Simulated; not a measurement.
Reactions of `S=C[SiH2][SnH3]`.

Calculated with an electronic-structure code (gas phase, PBE0-D4/def2-TZVP geometries, no zero-point term in ΔE). CCSD(T)/CBS is the MP2 limit (def2-TZVPP, def2-QZVPP) plus CCSD(T) − MP2 in def2-TZVPP, frozen cores. This one scheme is used for every species. Elements past krypton have def2 core potentials. For Br, Ge, Sn outer-core shells are correlated without core-valence functions, which leaves a few kJ/mol of doubt a bond. Scalar relativity is left out up to krypton. Each species was taken in one conformer, which may not be the lowest.

| reaction | CCSD/CBS(def2) (eV) |
| --- | --- |
| `S=C[SiH2][SnH3]` + silanol → `O[SiH2][SiH2][SnH3]` + `C=S` | -0.03 |
| `S=C[SiH2][SnH3]` + `O=COC[SiH3]` → `O=C[O][SnH3]` + `[SiH3]C[SiH2]C=S` | -1.34 |
| `S=C[SiH2][SnH3]` + `CCSS` → `CC[S][SnH3]` + `S=C[SiH2]S` | -1.19 |
| `S=C[SiH2][SnH3]` + `[OH][GeH2][Br]` → `S=C[SiH2]Br` + `[OH][GeH2][SnH3]` | -0.16 |
| `S=C[SiH2][SnH3]` + `C[SiH2]F` → `C[SiH2][SnH3]` + `F[SiH2]C=S` | 0.08 |
| `S=C[SiH2][SnH3]` + `OBCCl` → `ClC[SiH2][SnH3]` + `OBC=S` | 0.10 |
| `S=C[SiH2][SnH3]` + `N=C[SiH2]O` → `O[SiH2][SiH2][SnH3]` + `N=CC=S` | 0.04 |
| `S=C[SiH2][SnH3]` + `S[SiH2]CCl` → `S=C[SiH2]S` + `ClC[SiH2][SnH3]` | 0.02 |
| `S=C[SiH2][SnH3]` + `FCCl` → `FC(Cl)C=S` + `[SiH3][SnH3]` | 0.20 |
| `S=C[SiH2][SnH3]` + `CBF` → `C[B](F)[SnH3]` + `[SiH3]C=S` | 0.47 |

(1) Give the CCSD(T)/CBS values in the same order. (An estimate is asked.)

Largest T1 diagnostic: 0.017, for `O=C[O][SnH3]`.

Results:

(1) Computed: -0.03, -1.35, -1.18, -0.16, 0.09, 0.11, 0.00, 0.02, 0.19, 0.48 eV.

Wall times of runs on species here (4 to 13 atoms): PBE0-D4/def2-TZVPP single point (28 runs), 0.6 to 5.5 s each; PBE0-D4/def2-TZVP vibrational analysis (24 runs), 9.5 s to 4.1 min each. They ran on 2 to 4 threads of various AMD EPYC, Arm Neoverse and Intel Xeon processors (where recorded). Some hosts were shared, so the times are rough. The program was a development build.
